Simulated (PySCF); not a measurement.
B(H)2(Me)(PH3) (CH8BP), SMILES CB.P (of its parts, which are bonded in the computed structure), neutral, multiplicity 1. Atoms are numbered in the order given.

```xyz
11

B      0.7691     0.6610     0.0000
H      1.4495     0.5640    -1.0147
H      1.4495     0.5640     1.0147
C     -0.3534     1.8237     0.0000
H      0.1598     2.8010     0.0000
H     -1.0060     1.8151    -0.8909
H     -1.0060     1.8151     0.8909
P     -0.1066    -1.1105     0.0000
H     -0.9605    -1.4546     1.0800
H     -0.9605    -1.4546    -1.0800
H      0.7482    -2.2394     0.0000
```

The structure is a stationary point at B3LYP-D3(BJ)/def2-SVP.

Method: PySCF with B3LYP-D3(BJ)/def2-SVP.

Frequencies are harmonic and unscaled.

```tsv
mode	ν (cm⁻¹)	IR (km/mol)	Raman (Å⁴/amu)	depolarisation	moving atoms (share of kinetic energy)
1	176	3.1	0.8	0.51	H 44 %, C 29 %, B 14 %, P 13 %
2	176	0.5	0.0	–	H 93 %
3	194	1.6	0.2	0.75	H 93 %
4	361	0.5	3.7	0.75	H 96 %
5	442	0.7	7.3	0.29	B 40 %, P 28 %, H 27 %
6	538	5.0	7.3	0.74	H 69 %, B 17 %, P 12 %
7	646	1.2	0.1	0.75	H 88 %, B 9 %
8	806	0.7	1.9	0.44	H 70 %, C 21 %
9	878	1.6	3.0	0.75	H 79 %, B 13 %
10	932	0.2	6.0	0.28	H 40 %, B 34 %, C 24 %
11	1009	261.7	26.4	0.53	H 85 %
12	1045	3.2	7.6	0.75	H 77 %, C 16 %
13	1088	13.8	11.0	0.67	H 78 %, B 16 %
14	1121	4.0	47.4	0.75	H 97 %
15	1122	7.1	37.0	0.75	H 98 %
16	1159	17.4	2.2	0.53	H 87 %, B 12 %
17	1318	5.5	2.0	0.75	H 78 %, C 21 %
18	1457	0.1	13.1	0.74	H 96 %
19	1457	4.0	19.0	0.75	H 96 %
20	2413	82.0	202.4	0.12	H 95 %
21	2438	58.5	245.2	0.02	H 98 %
22	2443	2.3	249.2	0.75	H 95 %
23	2473	164.0	12.7	0.75	H 91 %
24	2474	43.3	193.2	0.44	H 97 %
25	3005	28.8	138.3	0.00	H 97 %
26	3074	40.4	70.0	0.75	H 91 %, C 9 %
27	3083	21.1	134.0	0.64	H 91 %, C 9 %
```
